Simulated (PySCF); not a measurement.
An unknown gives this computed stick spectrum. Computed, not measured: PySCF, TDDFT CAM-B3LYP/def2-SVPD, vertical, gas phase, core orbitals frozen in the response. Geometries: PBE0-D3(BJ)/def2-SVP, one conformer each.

```tsv
state	λ (nm)	f
S1	291.4	0.0001
S2	173.8	0.022
S3	158.9	0.075
S4	157.4	0.015
S5	154.5	0.0099
S6	153.8	0.0026
S7	152.5	0.0032
S8	149.4	0.0049
S9	146.8	0.010
S10	143.7	0.016
```

Question: Which candidate is it? All have the formula C7H9FO.
A. `C1[C@]([C@H](C#C)C1)(OC)F`
B. `CC#C[C@]1(F)CCOC1`
C. `C=C1C(=C)[C@H](F)[C@@H]1OC`
D. `O=C1C[C@@H]2C[C@@H](F)[C@H]1C2`

Answer: D. Its S1, at 4.25 eV, is the lowest among the candidates; the nearest of the others has S1 at 5.20 eV. S1 is HOMO→LUMO (96%). S1 has the pattern of n→π* at C=O. At the same level the other candidates give, for their lowest levels:
- `C#C[C@@H]1CC[C@@]1(F)OC`: 195 nm (f 0.000); 188 nm (f 0.007); 187 nm (f 0.003); 167 nm (f 0.034); 162 nm (f 0.038); T1 5.23 eV; HOMO -8.90, LUMO 1.25 eV
- `C=C1C(=C)[C@H](F)[C@@H]1OC`: 238 nm (f 0.306); 233 nm (f 0.024); 197 nm (f 0.004); 196 nm (f 0.008); 181 nm (f 0.005); T1 2.82 eV; HOMO -8.29, LUMO -0.62 eV
- `CC#C[C@]1(F)CCOC1`: 201 nm (f 0.000); 187 nm (f 0.001); 181 nm (f 0.000); 175 nm (f 0.012); 172 nm (f 0.006); T1 5.27 eV; HOMO -8.85, LUMO 1.06 eV
Triplets come from the Tamm–Dancoff approximation.

Timing: 4 timed runs behind this (TDDFT CAM-B3LYP/def2-SVPD; inputs of 18 atoms) took 1.8 to 12 min of wall time each, on one thread (processor not recorded).
